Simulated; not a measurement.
Species: Fe4+. Configuration: [Ar] 3d3 4s1 (not the ground configuration). Method: scalar-relativistic Kohn-Sham, PBE, spin-polarised, spherical densities, finite nucleus; open shells are filled with parallel spins first; Fermi nuclear charge, rms radius 3.7377 fm; computed with a radial shooting solver on a logarithmic mesh with Libxc functionals.

X-ray form factor f0, the Fourier transform of the density (f0(0) = 22):

sin(theta)/lambda (1/angstrom)  f0 (electrons)
0.05                                    21.746
0.1                                     21.033
0.15                                    19.981
0.2                                     18.732
0.25                                    17.407
0.3                                     16.085
0.4                                     13.621
0.5                                     11.522
0.6                                      9.853
0.8                                      7.700
1                                        6.552
1.25                                     5.602
1.5                                      4.746
2                                        3.219

Timing: the run behind this took 0.14 s (wall time) on one thread (processor not recorded).
